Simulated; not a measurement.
# A geometry optimisation of CH3BClMg− with PBE-D3(BJ)/def2-SVPD

The starting geometry of this gas-phase singlet was optimised with GFN2-xTB.

| atom | x (Å) | y (Å) | z (Å) |
| --- | --- | --- | --- |
| C | -1.5715 | 1.8797 | 2.6739 |
| B | -2.2179 | 2.5219 | 1.5592 |
| Cl | -1.9481 | -2.4003 | 2.7736 |
| Mg | -1.2148 | -0.1136 | 2.6361 |
| H | -1.1788 | 2.3920 | 3.5568 |
| H | -2.6125 | 1.9327 | 0.5789 |
| H | -2.3988 | 3.7127 | 1.5775 |

Where would you expect an optimisation with PBE-D3(BJ)/def2-SVPD to take it?

New bonds form, giving a structure with H6 bridging B2 and Mg4, given below by its coordinates. Contacts that close: B2–Mg4 (3.02 → 2.36 Å), Mg4–H6 (3.22 → 2.05 Å).

The energy falls by 0.47 eV over 13 steps:

| step | E − E(last) (eV) |
| --- | --- |
| 1 | 0.468 |
| 2 | 0.292 |
| 4 | 0.234 |
| 5 | 0.206 |
| 6 | 0.165 |
| 8 | 0.041 |
| 9 | 0.012 |
| 10 | 0.007 |
| 12 | 0.000 |
| 13 | 0.000 |

Final geometry (Å):

| atom | x (Å) | y (Å) | z (Å) |
| --- | --- | --- | --- |
| C | -1.3998 | 2.0574 | 3.0090 |
| B | -2.1161 | 2.3266 | 1.7451 |
| Cl | -1.9725 | -2.1297 | 2.1473 |
| Mg | -1.7074 | 0.1423 | 2.5348 |
| H | -0.9999 | 2.8329 | 3.6830 |
| H | -2.5260 | 1.3148 | 1.0615 |
| H | -2.4208 | 3.3808 | 1.1752 |

Frequencies at the end are all real (lowest 122 cm⁻¹). Run with an electronic-structure code, 21 s on 2 threads of Arm Neoverse V1, with other jobs on the host.
